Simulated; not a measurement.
Ideal-gas functions of BFGeH4Si, SMILES `F[SiH]1[BH][GeH2]1` at 600 K and 1 bar, from a frequency run at PBE0-D4/def2-TZVP.

Molar mass 134.54 g/mol, point group Cs (symmetry number 1), electronic degeneracy 1, moments of inertia 24.536, 396.651, 421.186 u Å². Harmonic wavenumbers (cm⁻¹, unscaled): 29, 146, 243, 337, 420, 446, 507, 693, 695, 749, 821, 877, 894, 971, 2136, 2152, 2261, 2703.

Use S(trans) = R[1.5 ln M + 2.5 ln T − 1.1517]; rotational temperatures θ = 24.2544 K / I; S(rot) = R[ln(√π/σ · √(T³/θAθBθC)) + 1.5]; for each mode x = 1.438777 ν̃/T, S = R[x/(eˣ − 1) − ln(1 − e⁻ˣ)] and H = RT x/(eˣ − 1); 1 cm⁻¹ = 0.0119627 kJ/mol; R = 8.31446 J/(mol·K).

Task: By hand: the entropy, in J/(mol·K).

Result: Translation 184.5. Rotation: θ = 0.9885, 0.0611, 0.0576 K, giving 120.5. Vibration, mode by mode: 30.48, 17.08, 12.92, 10.31, 8.60, 8.14, 7.18, 4.99, 4.97, 4.48, 3.91, 3.51, 3.40, 2.94, 0.31, 0.30, 0.24, 0.10, in all 123.9. Electronic 0.0. Sum 428.9 J/(mol·K).

Task: By hand: H − E and G − E in kJ/mol, counted from the electronic energy.

Result: Zero-point energy ½ × 17080 × 0.0119627 = 102.2; thermal vibration 36.0; translation, rotation and pV give 4 RT = 20.0. H − E = 158.2 kJ/mol, and G − E = 158.2 − 600 × 428.9/1000 = -99.1 kJ/mol.

Vibration gives 29 % of the entropy, 47.6 J/(mol·K) of it from the modes under 150 cm⁻¹: soft modes count most, and the harmonic formula is weakest for them.

Wall times of runs on this molecule (8 atoms): PBE0-D4/def2-TZVP relaxation, 33 s; PBE0-D4/def2-TZVP vibrational analysis, 2.5 min. They ran on 2 threads of Arm Neoverse V1. The hosts were shared, so the times are rough. The program was a development build.
